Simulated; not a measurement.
Born–Oppenheimer molecular dynamics of F$_{2}$GeH$_{4}$ (7 atoms, charge 0, multiplicity 1). It starts at the highest image of a converged band. Of that band: Neighbouring images differ by up to 1.5 eV, so the band resolves the path poorly. A vibrational analysis at the climbing image gives one clearly imaginary mode, 789i cm⁻¹: a first-order saddle point.

These are results of an electronic-structure code, RKS PBE-D4/def2-SVP, not measurements.

```yaml
ensemble: NVE (velocity Verlet)
time_step: 0.5 fs
steps_asked: 200
starting_velocities_drawn_for: 100 K
seed: 9762
```

First frame:

```xyz
7
Properties=species:S:1:pos:R:3
Ge -0.188 0.014 -0.078
H -0.033 -0.823 1.520
H 1.249 0.570 0.028
F -0.967 1.250 -1.071
H -0.556 -1.290 -0.816
F -1.577 0.592 1.359
H -0.877 -0.197 1.749
```

(1) How far do the bonds stretch over the last three quarters of this one trajectory? (Pairs bonded in most of those frames.)

## Answers

(1) 
```
  bond  mean (Å)  spread (Å)  shortest  longest
Ge1–H2     1.567       0.033      1.51     1.65
Ge1–H3     1.554       0.003      1.55     1.56
Ge1–F4     1.773       0.019      1.74     1.80
Ge1–H5     1.552       0.004      1.54     1.56
 F6–H7     0.939       0.011      0.93     0.98
```

Mean temperature of the second half: 1410 K. The conserved energy stayed within 0.018 meV per atom of its start (net change 0 meV per atom), so the integration is sound. The kinetic energy rose, since the run started high on the potential surface and went downhill. It ends in pieces (FGeH3 + FH), so much of that is their flight and rotation, not heat. A run of 0.1 ps of so small a system gives no equilibrium averages. The orbitals stay closed-shell, which can raise the energy where a bond breaks towards radicals; this wasn't checked here.

Time of the run: 5.7 min on 1 thread of Arm Neoverse V2, with other jobs on the host, peak memory 0.14 GiB.
